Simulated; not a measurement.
Values are calculated unless marked as measured or tabulated.
Spin polarisation of the 6d9 shell in neutral darmstadtium. Start: [Rn] 5f14 6d(up 4.5, down 4.5) 7s(up 0.5, down 0.5); electrons of 6d are moved from spin down to spin up, other shells keep equal spins. Level of theory: scalar-relativistic Kohn-Sham, PBE, spin-polarised, spherical densities, point nucleus (a radial shooting solver on a logarithmic mesh with Libxc functionals).

moment (Bohr magnetons)  E - E(0) (eV)  e(6d up) (eV)  e(6d down) (eV)  7s down minus up (eV)  6p down minus up (eV)
0                                0.000         -5.681           -5.681                  0.000                  0.000
0.25                            -0.008         -5.745           -5.616                  0.100                  0.106
0.5                             -0.032         -5.808           -5.549                  0.200                  0.211
0.75                            -0.073         -5.869           -5.480                  0.300                  0.317
1                               -0.130         -5.929           -5.410                  0.400                  0.423

At moment 1 the spin-polarisation energy is -0.130 eV and the 6d exchange splitting 0.519 eV, that is 0.519 eV per Bohr magneton; E = -I m^2/4 would give I = 0.518 eV.

Cost: 5 timed runs behind this took 0.54 s of wall time each, on one thread (processor not recorded).
